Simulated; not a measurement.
`C[N](C)[Sn]([F])([F])[F]` + `[AlH2][CH2][SiH3]` → `[F][Sn]([F])([F])[SiH3]` + `CN(C)[CH2][AlH2]` at 500 K and 1 bar (redistribution).

Computed with an electronic-structure code on PBE0-D4/def2-TZVP structures; ΔE is electronic, products minus reactants. CCSD(T)/CBS is the MP2 limit (def2-TZVPP, def2-QZVPP) plus CCSD(T) − MP2 in def2-TZVPP, frozen cores. def2 core potentials past Kr. For Sn outer-core shells are correlated without core-valence functions, which leaves a few kJ/mol of doubt a bond. Each species was taken in one conformer, which may not be the lowest.

```csv
species,CCSD(T)/CBS energy (Eh),H − E (kJ/mol),S (J/(mol·K))
`C[N](C)[Sn]([F])([F])[F]`,-647.91583,293.2,512.1
`[AlH2][CH2][SiH3]`,-573.34237,212.2,391.2
`[F][Sn]([F])([F])[SiH3]`,-804.39187,131.4,449.8
`CN(C)[CH2][AlH2]`,-416.85021,375.1,432.9
```

H − E and S are ideal-gas, rigid-rotor, harmonic terms from PBE0-D4/def2-TZVP, for one conformer and one mirror image of each species. 1 Eh = 2625.50 kJ/mol, R = 8.31446 J/(mol·K).

Task: By hand: ΔE, ΔH, ΔS and ΔG.

Result: ΔE = (-804.39187) + (-416.85021) − (-647.91583) − (-573.34237) = 0.01612 Eh = 42.3 kJ/mol. Δ(H − E) = 131.4 + 375.1 − 293.2 − 212.2 = 1.1, so ΔH = 43.4 kJ/mol. ΔS = 449.8 + 432.9 − 512.1 − 391.2 = -20.6 J/(mol·K). ΔG = 43.4 − 500 × (-20.6)/1000 = 53.7 kJ/mol.

Task: By hand: the equilibrium constant, and the temperature at which ΔG would vanish if ΔH and ΔS stayed fixed.

Result: log₁₀ K = −ΔG/(RT ln 10) = -5.6. ΔH and −TΔS have one sign here, so there is no such temperature.

ΔH outweighs TΔS. A doubt of 5 kJ/mol in ΔE shifts log₁₀ K by 0.5 here. Other conformers and mirror images would add mixing entropy, several J/(mol·K) or more a flexible species. Modes under 60 cm⁻¹, often nearly free rotors, make the harmonic entropy too high. These are equilibria of isolated gas molecules and say nothing of rates. Largest T1 diagnostic: 0.015 (customary marks: 0.02 for closed shells, 0.045 for open ones).

Wall times of runs on species here (8 to 15 atoms): PBE0-D4/def2-TZVPP single point (4 runs), 1.7 to 10 s each on 2 to 4 threads, plus one NVIDIA H100 GPU for one of the runs; PBE0-D4/def2-TZVP vibrational analysis (4 runs), 61 s to 5.3 min each on 2 to 4 threads, plus one NVIDIA H100 GPU for one of the runs. They ran on various AMD EPYC and Intel Xeon processors (where recorded). Some hosts and some GPUs were shared, and the program was a development build.
